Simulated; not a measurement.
Species: Pb3+. Configuration: [Kr] 4d10 4f14 5s2 5p4 5d10 6s1 6d2 (not the ground configuration).

All-electron calculation, scalar-relativistic Kohn-Sham, PBEsol, spin-unpolarised, spherical densities, point nucleus. Program: a radial shooting solver on a logarithmic mesh with Libxc functionals.

Energy parts (eV):
part                       energy
total                  -567806.09
kinetic                 641972.03
electron-nucleus      -1414133.20
Hartree                 214659.66
exchange-correlation    -10304.57

Orbitals (lengths in bohr, moments of r in powers of bohr):
orbital,occ.,eigenvalue (eV),<r>
1s,2,-88163.95,0.01605
2s,2,-15813.18,0.06760
2p,6,-13570.92,0.06144
3s,2,-3836.114,0.1746
3p,6,-3193.350,0.1765
3d,10,-2538.110,0.1599
4s,2,-908.9824,0.3842
4p,6,-698.3162,0.4099
4d,10,-454.6561,0.4307
5s,2,-194.0356,0.8444
4f,14,-185.4879,0.4521
5p,4,-134.3282,0.9572
5d,10,-66.2397,1.199
6s,1,-47.0188,1.939
6p,0,-33.3074,2.343
6d,2,-19.0545,3.268
7s,0,-18.6890,3.949

The highest occupied level is 6d at -19.055 eV. The configuration is held as typed, so some empty levels lie below it. Summed over all electrons, <r^2> = 57.83 bohr^2, which gives a Langevin (diamagnetic) susceptibility term of -45.8 x 10^-6 cm^3/mol. The density falls to 0.001 e/bohr^3 at r = 4.65 bohr.

Run time: the calculation behind this took 0.2 s (wall time) on one thread (processor not recorded).
